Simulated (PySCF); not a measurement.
Isomers of C5H10F2Si.

All values: PBE0/pcSseg-1 (PySCF) at GFN2-xTB geometries, gas phase, one conformer each.

(1) Rank by the highest Hirshfeld charge on any atom, highest value first.
A. `[CH3:1]/[C:2]([CH2:3][F:4])=[C:5](/[SiH3:6])[CH2:7][F:8]` with C1–C2–C3–F4 59°, C2–C5–C7–F8 165°
B. `[F:1][CH:2]([F:3])[C@H:4]1[CH2:5][CH2:6][SiH2:7][CH2:8]1` with F1–C2–C4–C5 178°, C2–C4–C5–C6 174°, C4–C5–C6–Si7 -38°, C5–C6–Si7–C8 13°, C6–Si7–C8–C4 14°
C. `[CH3:1][CH2:2][CH:3]1[CH2:4][Si:5]([F:6])([F:7])[CH2:8]1` with C1–C2–C3–C4 -69°
D. `[F:1][CH:2]([F:3])[C@@H:4]1[CH2:5][CH2:6][CH2:7][SiH2:8]1` with F1–C2–C4–C5 66°, C2–C4–C5–C6 -162°, C4–C5–C6–C7 51°, C5–C6–C7–Si8 -38°, C6–C7–Si8–C4 13°

(2) Rank by the lowest IAO charge on any atom, lowest value first.
A. `[F:1][CH:2]([F:3])[C@@H:4]1[CH2:5][CH2:6][CH2:7][SiH2:8]1` with F1–C2–C4–C5 66°, C2–C4–C5–C6 -162°, C4–C5–C6–C7 51°, C5–C6–C7–Si8 -38°, C6–C7–Si8–C4 13°
B. `[CH3:1][CH2:2][CH:3]1[CH2:4][Si:5]([F:6])([F:7])[CH2:8]1` with C1–C2–C3–C4 -69°
C. `[CH3:1]/[C:2]([CH2:3][F:4])=[C:5](/[SiH3:6])[CH2:7][F:8]` with C1–C2–C3–F4 59°, C2–C5–C7–F8 165°

Results:

(1) C (+0.534 e), B (+0.349 e), D (+0.335 e), A (+0.297 e).

(2) B (-0.605 e), A (-0.544 e), C (-0.438 e).

All values together:

```json
{"SMILES": "FC(F)[C@H]1CC[SiH2]C1", "μ (D)": "2.17", "HOMO (eV)": "-8.51", "LUMO (eV)": "0.74", "lowest IAO charge (e)": "-0.545 (C)", "highest IAO charge (e)": "+0.742 (Si)", "lowest Hirshfeld charge (e)": "-0.164 (C)", "highest Hirshfeld charge (e)": "+0.349 (Si)"}
{"SMILES": "CCC1C[Si](F)(F)C1", "μ (D)": "2.77", "HOMO (eV)": "-8.31", "LUMO (eV)": "0.88", "lowest IAO charge (e)": "-0.605 (C)", "highest IAO charge (e)": "+1.559 (Si)", "lowest Hirshfeld charge (e)": "-0.205 (F)", "highest Hirshfeld charge (e)": "+0.534 (Si)"}
{"SMILES": "FC(F)[C@@H]1CCC[SiH2]1", "μ (D)": "2.47", "HOMO (eV)": "-8.37", "LUMO (eV)": "0.88", "lowest IAO charge (e)": "-0.544 (C)", "highest IAO charge (e)": "+0.732 (Si)", "lowest Hirshfeld charge (e)": "-0.159 (C)", "highest Hirshfeld charge (e)": "+0.335 (Si)"}
{"SMILES": "C/C(CF)=C(/[SiH3])CF", "μ (D)": "1.65", "HOMO (eV)": "-7.51", "LUMO (eV)": "-0.74", "lowest IAO charge (e)": "-0.438 (C)", "highest IAO charge (e)": "+0.578 (Si)", "lowest Hirshfeld charge (e)": "-0.122 (F)", "highest Hirshfeld charge (e)": "+0.297 (Si)"}
```

Conformers: `[F:1][CH:2]([F:3])[C@H:4]1[CH2:5][CH2:6][SiH2:7][CH2:8]1` with F1–C2–C4–C5 178°, C2–C4–C5–C6 174°, C4–C5–C6–Si7 -38°, C5–C6–Si7–C8 13°, C6–Si7–C8–C4 14°; `[CH3:1][CH2:2][CH:3]1[CH2:4][Si:5]([F:6])([F:7])[CH2:8]1` with C1–C2–C3–C4 -69°; `[F:1][CH:2]([F:3])[C@@H:4]1[CH2:5][CH2:6][CH2:7][SiH2:8]1` with F1–C2–C4–C5 66°, C2–C4–C5–C6 -162°, C4–C5–C6–C7 51°, C5–C6–C7–Si8 -38°, C6–C7–Si8–C4 13°; `[CH3:1]/[C:2]([CH2:3][F:4])=[C:5](/[SiH3:6])[CH2:7][F:8]` with C1–C2–C3–F4 59°, C2–C5–C7–F8 165°.

Time and hardware: 4 timed runs behind this (PBE0/pcSseg-1 NMR shielding; inputs of 18 atoms) took 24 to 49 s of wall time each, on one thread of Arm Neoverse V1 or Arm Neoverse V2 (where recorded). Some hosts were shared with other jobs, which can slow a run.
